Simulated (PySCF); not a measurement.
Isomers of C4H5F3O.

All values: PBE0/pcSseg-1 (PySCF) at GFN2-xTB geometries, gas phase, one conformer each.

**Question.** Rank by the lowest Hirshfeld charge on any atom, highest value first.
A. `[OH:1][C:2]1([C:3]([F:4])([F:5])[F:6])[CH2:7][CH2:8]1` with H–O1–C2–C3 66°
B. `[CH3:1][C:2](=[O:3])[CH2:4][C:5]([F:6])([F:7])[F:8]` with C1–C2–C4–C5 -44° (4,4,4-trifluorobutan-2-one)
C. `[F:1][CH2:2][O:3]/[CH:4]=[CH:5]\[CH:6]([F:7])[F:8]` with F1–C2–O3–C4 70°, C2–O3–C4–C5 -173°, C4–C5–C6–F7 -109°
D. `[CH3:1][CH2:2][C:3]([F:4])([F:5])[C:6](=[O:7])[F:8]` with C1–C2–C3–F4 180°, C2–C3–C6–O7 109°
E. `[CH3:1][O:2]/[C:3]([F:4])=[CH:5]/[CH:6]([F:7])[F:8]` with C1–O2–C3–F4 0°, C3–C5–C6–F7 122°
F. `FC(F)(F)[C@@H]1CCO1`

**Answer.** C (-0.124 e), E (-0.142 e), F (-0.167 e), D (-0.196 e), A (-0.209 e), B (-0.223 e).

**Question.** Rank by dipole moment, highest first.
A. `[CH3:1][C:2](=[O:3])[CH2:4][C:5]([F:6])([F:7])[F:8]` with C1–C2–C4–C5 -44°
B. `FC(F)(F)[C@@H]1CCO1`
C. `[F:1]/[CH:2]=[CH:3]/[CH2:4][O:5][CH:6]([F:7])[F:8]` with C2–C3–C4–O5 -10°, C3–C4–O5–C6 -76°, C4–O5–C6–F7 140°
D. `[CH3:1][CH2:2][C:3]([F:4])([F:5])[C:6](=[O:7])[F:8]` with C1–C2–C3–F4 180°, C2–C3–C6–O7 109°
E. `[CH3:1][C@@:2]([F:3])([CH2:4][F:5])[C:6](=[O:7])[F:8]` with C1–C2–C4–F5 167°, C1–C2–C6–O7 113°
F. `[OH:1][C:2]1([C:3]([F:4])([F:5])[F:6])[CH2:7][CH2:8]1` with H–O1–C2–C3 66°

**Answer.** E (4.35 D), B (3.10 D), D (2.87 D), C (2.60 D), F (2.16 D), A (1.76 D).

**Question.** Rank by the highest Hirshfeld charge on any atom, lowest value first.
A. `[CH3:1][CH2:2][C:3]([F:4])([F:5])[C:6](=[O:7])[F:8]` with C1–C2–C3–F4 180°, C2–C3–C6–O7 109°
B. `[CH3:1][O:2]/[C:3]([F:4])=[CH:5]/[CH:6]([F:7])[F:8]` with C1–O2–C3–F4 0°, C3–C5–C6–F7 122°
C. `FC(F)(F)[C@@H]1CCO1`
D. `[CH3:1][C:2](=[O:3])[CH2:4][C:5]([F:6])([F:7])[F:8]` with C1–C2–C4–C5 -44° (4,4,4-trifluorobutan-2-one)
E. `[F:1][CH2:2][O:3]/[CH:4]=[CH:5]\[CH:6]([F:7])[F:8]` with F1–C2–O3–C4 70°, C2–O3–C4–C5 -173°, C4–C5–C6–F7 -109°
F. `[F:1]/[CH:2]=[CH:3]/[CH2:4][O:5][CH:6]([F:7])[F:8]` with C2–C3–C4–O5 -10°, C3–C4–O5–C6 -76°, C4–O5–C6–F7 140°

**Answer.** E (+0.141 e), B (+0.172 e), F (+0.201 e), A (+0.230 e), C (+0.252 e), D (+0.266 e).

All values together:

| SMILES | μ (D) | HOMO (eV) | LUMO (eV) | lowest IAO charge (e) | highest IAO charge (e) | lowest Hirshfeld charge (e) | highest Hirshfeld charge (e) |
| --- | --- | --- | --- | --- | --- | --- | --- |
| CCC(=O)C(F)(F)F | 2.76 | -8.35 | -1.56 | -0.418 (C) | +0.758 (C) | -0.192 (O) | +0.251 (C) |
| FCO/C=C\C(F)F | 3.50 | -7.72 | -0.31 | -0.325 (O) | +0.442 (C) | -0.124 (F) | +0.141 (C) |
| CO/C(F)=C/C(F)F | 4.44 | -7.22 | 0.29 | -0.324 (C) | +0.484 (C) | -0.142 (C) | +0.172 (C) |
| F/C=C/COC(F)F | 2.60 | -7.85 | -0.03 | -0.368 (O) | +0.605 (C) | -0.134 (O) | +0.201 (C) |
| FC(F)(F)[C@@H]1CCO1 | 3.10 | -7.93 | 1.27 | -0.414 (O) | +0.796 (C) | -0.167 (O) | +0.252 (C) |
| C[C@@H](F)[C@@H](F)C(=O)F | 3.13 | -9.21 | -1.21 | -0.442 (C) | +0.607 (C) | -0.206 (O) | +0.233 (C) |
| CCC(F)(F)C(=O)F | 2.87 | -9.42 | -1.33 | -0.428 (C) | +0.587 (C) | -0.196 (O) | +0.230 (C) |
| CC(=O)CC(F)(F)F | 1.76 | -7.85 | -0.90 | -0.486 (C) | +0.807 (C) | -0.223 (O) | +0.266 (C) |
| C[C@@](F)(CF)C(=O)F | 4.35 | -9.30 | -0.84 | -0.439 (C) | +0.603 (C) | -0.201 (O) | +0.230 (C) |
| OC1(C(F)(F)F)CC1 | 2.16 | -8.26 | 1.33 | -0.519 (O) | +0.787 (C) | -0.209 (O) | +0.252 (C) |

Conformers: `[CH3:1][CH2:2][C:3](=[O:4])[C:5]([F:6])([F:7])[F:8]` with C1–C2–C3–O4 0°; `[F:1][CH2:2][O:3]/[CH:4]=[CH:5]\[CH:6]([F:7])[F:8]` with F1–C2–O3–C4 70°, C2–O3–C4–C5 -173°, C4–C5–C6–F7 -109°; `[CH3:1][O:2]/[C:3]([F:4])=[CH:5]/[CH:6]([F:7])[F:8]` with C1–O2–C3–F4 0°, C3–C5–C6–F7 122°; `[F:1]/[CH:2]=[CH:3]/[CH2:4][O:5][CH:6]([F:7])[F:8]` with C2–C3–C4–O5 -10°, C3–C4–O5–C6 -76°, C4–O5–C6–F7 140°; `[CH3:1][C@@H:2]([F:3])[C@@H:4]([F:5])[C:6](=[O:7])[F:8]` with C1–C2–C4–F5 63°, C2–C4–C6–O7 107°; `[CH3:1][CH2:2][C:3]([F:4])([F:5])[C:6](=[O:7])[F:8]` with C1–C2–C3–F4 180°, C2–C3–C6–O7 109°; `[CH3:1][C:2](=[O:3])[CH2:4][C:5]([F:6])([F:7])[F:8]` with C1–C2–C4–C5 -44°; `[CH3:1][C@@:2]([F:3])([CH2:4][F:5])[C:6](=[O:7])[F:8]` with C1–C2–C4–F5 167°, C1–C2–C6–O7 113°; `[OH:1][C:2]1([C:3]([F:4])([F:5])[F:6])[CH2:7][CH2:8]1` with H–O1–C2–C3 66°.

Time and hardware: 10 timed runs behind this (PBE0/pcSseg-1 NMR shielding; inputs of 13 atoms) took 14 to 56 s of wall time each (median 29 s), on one thread of various Arm Neoverse and Intel Xeon processors (where recorded). Some hosts were shared with other jobs.
